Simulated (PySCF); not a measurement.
## EPR parameters of C7H9F2

Species: C7H9F2 (doublet state).
Structure used (GFN2-xTB), in Å, numbered top down from 1:
```xyz
18
C7H9F2 angstrom
C     -1.0410   -0.6361   -1.1371
C     -0.3325    0.0717   -0.0244
C     -0.9970    1.1162    0.6522
C     -2.2265    1.5944    0.3662
F     -2.7358    2.6063    1.0912
C      1.0080   -0.2943    0.2865
C      1.7318   -1.2586   -0.6150
C      1.6706    0.1871    1.3675
F      2.9442   -0.1646    1.6230
H     -0.9001   -0.1082   -2.0826
H     -2.1081   -0.6843   -0.9392
H     -0.6727   -1.6498   -1.2615
H     -0.4860    1.6121    1.4631
H     -2.9050    1.2811   -0.4095
H      2.7896   -1.2825   -0.3687
H      1.3361   -2.2663   -0.4942
H      1.6227   -0.9665   -1.6568
H      1.2929    0.8486    2.1278
```

The hyperfine couplings belong to this conformer and change with its torsions.

As a line formula: `C[C](/C=C/F)/C(C)=C/F` [radical].

Method: PySCF, UKS B3LYP, pcH-1 on C F H, non-relativistic, mean-field spin-orbit, GIAO. Geometry: GFN2-xTB, one conformer, isolated molecule. A GFN2-xTB geometry isn't a minimum of the functional, and hyperfine couplings can be far from their values at a DFT geometry. The SCF solution wasn't tested for stability. ⟨S²⟩ is 0.789 where a pure state has 0.75.

```
g1, g2, g3        : 2.00208, 2.00421, 2.00442
g_iso             : 2.00357
Form of g         : close to axial: the two nearest values differ by 9 % of g3 − g1
⟨S²⟩              : 0.7890 (exact 0.7500)
α and β electrons : 35, 34
```

Hyperfine couplings atom by atom, in MHz; T1 to T3 are the principal values of the dipolar part; ρ(0) is the spin density at the nucleus:

```tsv
atom	isotope	a_iso	T1	T2	T3	Mulliken spin population	ρ(0) (bohr⁻³)
C1	13C	-19.7	-1.0	0.2	0.8	-0.05	-0.0175
C2	13C	54.7	-47.2	-46.0	93.3	0.57	0.0486
C3	13C	-39.2	-24.2	9.8	14.3	-0.21	-0.0349
C4	13C	40.5	-34.3	-34.1	68.4	0.39	0.0360
F5	19F	62.1	-120.5	-100.8	221.3	0.03	0.0148
C6	13C	-42.4	-26.2	11.2	15.1	-0.22	-0.0377
C7	13C	6.7	-1.0	0.0	1.0	0.01	0.0060
C8	13C	45.5	-38.6	-38.2	76.8	0.43	0.0405
F9	19F	70.2	-132.9	-111.3	244.2	0.03	0.0167
H10	1H	71.1	-2.7	-2.2	4.9	0.03	0.0159
H11	1H	21.4	-3.2	-1.1	4.2	0.01	0.0048
H12	1H	17.6	-2.6	-2.4	5.0	0.01	0.0039
H13	1H	10.4	-4.9	-3.0	7.9	0.01	0.0023
H14	1H	-28.4	-14.0	-1.4	15.4	-0.02	-0.0064
H15	1H	-2.0	-1.8	-0.9	2.7	0.00	-0.0005
H16	1H	-17.9	-1.7	-0.4	2.1	-0.01	-0.0040
H17	1H	-12.0	-1.7	-1.0	2.7	0.00	-0.0027
H18	1H	-31.1	-15.5	-1.8	17.3	-0.02	-0.0070
```

Largest spin populations (Mulliken): C2 (+0.57), C8 (+0.43), C4 (+0.39) and C6 (-0.22). Three atoms exceed +0.15. The positive populations add up to 1.53 and the negative ones to -0.53, together 2S = 1. The angles at C2 add up to 360.0°, so it is planar.

C2, the radical centre as drawn in `C[C](/C=C/F)/C(C)=C/F`, holds a spin population of +0.57 out of 1.

Axes: g3 points within 3° of the C6–C8 bond.

Under fast tumbling the dipolar parts average out, and these isotropic splittings remain (the largest six): 1 × 19F (F9, I = 1/2, 2 lines) with 2.50 mT, 1 × 19F (F5, I = 1/2, 2 lines) with 2.22 mT, 3 × 1H (H10/H11/H12, I = 1/2, 4 lines) with 1.31 mT, 1 × 1H (H18, I = 1/2, 2 lines) with 1.11 mT, 1 × 1H (H14, I = 1/2, 2 lines) with 1.01 mT and 3 × 1H (H15/H16/H17, I = 1/2, 4 lines) with 0.38 mT.

Class means assume fast exchange of nuclei equivalent by connectivity; if that motion is slow, each nucleus keeps its own coupling. The three 1H nuclei of mean +36.7 MHz run from 17.6 to 71.1 MHz in the frozen geometry. The three 1H nuclei of mean -10.7 MHz run from -17.9 to -2.0 MHz in the frozen geometry.

The 13C coupling of C2 (54.7 MHz) shows only in satellite lines or after enrichment, since that isotope makes up about 1.07 % of natural carbon.

Examples of negative spin density at the nucleus (bohr⁻³): C6 (-0.0377), C3 (-0.0349) and C1 (-0.0175).

Time and hardware: the PySCF run behind this (18 atoms in its input) took 2.7 min (wall time) on one thread of Arm Neoverse N1, with a peak memory of 1.1 GiB. The host was shared with other jobs, which can slow a run.
